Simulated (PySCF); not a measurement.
These are PySCF 2.14.0 with PBE0-D3(BJ)/def2-TZVP values and carry that method's errors. Gas-phase values, no solvent. One relaxed conformer stands for a flexible species; it need not be the lowest. Excitations are Tamm–Dancoff values on a coarser integration grid. The basis has no diffuse functions, so Rydberg states are missing or too high.

Reference species (SMILES): `[SiH3][Si@@H]1C[SiH2]1` (neutral, multiplicity 1).

| Quantity | Value |
|---|---|
| LUMO | -0.49 eV |
| brightest of the four lowest singlets (TDA) | 5.42 eV |

Changed species: `[SiH2]=C[SiH2][SiH3]` (Si–C–Si–Si torsion 0°).

Give the shifts of the LUMO and brightest of the four lowest singlets (TDA).

the LUMO falls by 1.21 eV, to -1.70 eV; the brightest of the four lowest singlets (TDA) drops by 0.27 eV, to 5.15 eV.
